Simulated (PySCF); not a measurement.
Al(Cl)2(OH)(MeCN) (C2H4AlCl2NO), SMILES CC#N.[OH][Al]([Cl])[Cl] (of its parts, which are bonded in the computed structure), neutral, multiplicity 1.

Coordinates come from a PBE-D3(BJ)/def2-SVP optimisation. Other conformers were not sampled.

Two levels are set side by side: TDA-PBE/def2-SVPD (PySCF) and TDA-B3LYP/def2-SVPD (PySCF). Vertical, same geometry. The lowest singlet is HOMO→LUMO 100 % with PBE and HOMO→LUMO 99 % with the other functional; states are paired by order. Differences are taken from unrounded values.

| quantity | TDA-B3LYP |
|---|---|
| lowest singlet excitation (eV) | 5.20 |
| lowest triplet excitation (TDA) (eV) | 5.16 |

Question: What does TDA-PBE give, and how far is it from TDA-B3LYP? (An estimate is asked for; the answer gives what the named calculation found.)

Answer: 
```
quantity                              TDA-PBE  TDA-PBE minus TDA-B3LYP
------------------------------------  -------  -----------------------
lowest singlet excitation (eV)           3.97                    -1.23
lowest triplet excitation (TDA) (eV)     3.94                    -1.22
```

Functionals without exact exchange tend to place singlet excitations lower, as here. Differences between two approximate levels are no errors against the true value.

Rough cost on one machine, each run with all the roots and properties that it gave: TDA-B3LYP against TDA-PBE about 2 times.
